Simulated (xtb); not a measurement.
C$_{4}$H$_{12}$Al$_{2}$Br$_{2}$, singlet, at a GFN2-xTB geometry (such geometries of metal compounds can be far from the true shape); GFN1-xTB (xtb).

Here is a job for xtb.
```
$ xtb mol.xyz --gfn 1 --json

# file mol.xyz
20

Al     1.73822706    -0.03119303    -0.00916176
Al    -1.73928670     0.03125345     0.01582150
Br     0.03181341     1.79302517    -0.00486025
C      2.37860907    -0.04005405     1.86693358
H      2.96615857    -0.93392873     2.10602438
H      1.56381633    -0.00661354     2.60489542
H      3.02531092     0.81564970     2.09249500
C      2.37205099    -0.04734998    -1.88715882
H      2.95717770    -0.94354009    -2.12376564
H      3.01913114     0.80609106    -2.11968892
H      1.55429327    -0.01658437    -2.62191735
Br    -0.03215071    -1.79288921    -0.00504501
C     -2.35049493     0.03627988     1.90171387
H     -2.97321386    -0.83321561     2.14193720
H     -2.95442259     0.91741663     2.14677578
H     -1.52283882     0.02519247     2.62598453
C     -2.39800678     0.05055823    -1.85363525
H     -3.06046172    -0.79360274    -2.07622148
H     -1.58981362     0.00602273    -2.59827157
H     -2.97250685     0.95496401    -2.08526019
```

Q: Write the output that xtb gives for this input, abridged.

A: 
```
   ID    Z sym.   atoms
    1   13 Al     1, 2
    2   35 Br     3, 12
    3    6 C      4, 8, 13, 17
    4    1 H      5-7, 9-11, 14-16, 18-20

           -------------------------------------------------
          |                Calculation Setup                |
           -------------------------------------------------

           -------------------------------------------------
          |                 G F N 1 - x T B                 |
           -------------------------------------------------

          ...................................................
          :                      SETUP                      :
          :.................................................:
          :  # basis functions                  80          :
          :  # atomic orbitals                  76          :
          :  # shells                           44          :
          :  # electrons                        48          :
          :  # halogen bonds                     0          :
          :  max. iterations                   250          :
          :  Hamiltonian                  GFN1-xTB          :
          :  restarted?                      false          :
          :  GBSA solvation                  false          :
          :  PC potential                    false          :
          :  electronic temp.          300.0000000     K    :
          :  accuracy                    1.0000000          :
          :  -> integral cutoff          0.2500000E+02      :
          :  -> integral neglect         0.1000000E-07      :
          :  -> SCF convergence          0.1000000E-05 Eh   :
          :  -> wf. convergence          0.2000000E-04 e    :
          :  Broyden damping             0.4000000          :
          :  net charge                          0          :
          :  unpaired electrons                  0          :
          ...................................................

 iter      E             dE          RMSdq      gap      omega  full diag
   1    -25.4561495 -0.254561E+02  0.745E+00    3.72       0.0  T
   2    -25.5928570 -0.136708E+00  0.434E+00    4.61       1.0  T
   3    -25.5854795  0.737754E-02  0.197E+00    4.70       1.0  T
   4    -25.6231573 -0.376778E-01  0.184E-01    4.89       1.0  T
   5    -25.6232888 -0.131547E-03  0.303E-02    4.88       1.0  T
   6    -25.6233037 -0.149165E-04  0.804E-03    4.88       2.8  T
   7    -25.6233047 -0.987898E-06  0.183E-03    4.89      12.2  T
[...]
         :: total energy             -25.405979994020 Eh    ::
[...]
    18H     0.04418  0.09729   0.956  0.000  0.000
    19H     0.04724  0.10019   0.953  0.000  0.000
    20H     0.04437  0.09750   0.956  0.000  0.000

Wiberg/Mayer (AO) data.
largest (>0.10) Wiberg bond orders for each atom

 ---------------------------------------------------------------------------
     #   Z sym  total        # sym  WBO       # sym  WBO       # sym  WBO
 ---------------------------------------------------------------------------
     1  13 Al   3.487 --     8 C    0.903     4 C    0.902    12 Br   0.659
                             3 Br   0.659
     2  13 Al   3.486 --    17 C    0.902    13 C    0.902     3 Br   0.658
                            12 Br   0.658
     3  35 Br   1.458 --     1 Al   0.659     2 Al   0.658
     4   6 C    3.936 --     7 H    0.941     5 H    0.941     6 H    0.939
                             1 Al   0.902     8 C    0.146
     5   1 H    0.998 --     4 C    0.941
     6   1 H    0.998 --     4 C    0.939
     7   1 H    0.998 --     4 C    0.941
     8   6 C    3.937 --    10 H    0.941     9 H    0.941    11 H    0.939
                             1 Al   0.903     4 C    0.146
     9   1 H    0.998 --     8 C    0.941
    10   1 H    0.998 --     8 C    0.941
    11   1 H    0.998 --     8 C    0.939
    12  35 Br   1.458 --     1 Al   0.659     2 Al   0.658
    13   6 C    3.937 --    15 H    0.941    14 H    0.941    16 H    0.939
                             2 Al   0.902    17 C    0.147
    14   1 H    0.998 --    13 C    0.941
    15   1 H    0.998 --    13 C    0.941
    16   1 H    0.998 --    13 C    0.939
    17   6 C    3.937 --    18 H    0.941    20 H    0.941    19 H    0.939
                             2 Al   0.902    13 C    0.147
    18   1 H    0.998 --    17 C    0.941
    19   1 H    0.998 --    17 C    0.939
    20   1 H    0.998 --    17 C    0.941
 ---------------------------------------------------------------------------

Topologies differ in total number of bonds
Writing topology from bond orders to xtbtopo.mol

 dipole moment from electron density (au)
     X       Y       Z
  -0.0024   0.0002   0.0078  total (Debye):    0.021

           -------------------------------------------------
          | TOTAL ENERGY              -25.405979994020 Eh   |
          | GRADIENT NORM               0.020042689910 Eh/α |
          | HOMO-LUMO GAP               4.885624966387 eV   |
           -------------------------------------------------

normal termination of xtb
```
